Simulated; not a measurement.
Species: CH₄Si, SMILES `C=[SiH2]` (charge 0, multiplicity 1).

**Question.** Give a relaxed geometry from B3LYP-D3(BJ)/def2-TZVP run with an electronic-structure code.

**Answer.** Several could match; the one computed here: the end point of this relaxation (other conformers can exist; outside a Z-matrix the atoms follow the SMILES, hydrogens last).
Z-matrix (Å, degrees):
```
Si
C 1 1.7009
H 2 1.0823 1 122.25
H 2 1.0823 3 115.50 1 180.00
H 1 1.4730 2 122.63 3 0.00
H 1 1.4730 5 114.74 2 180.00
```
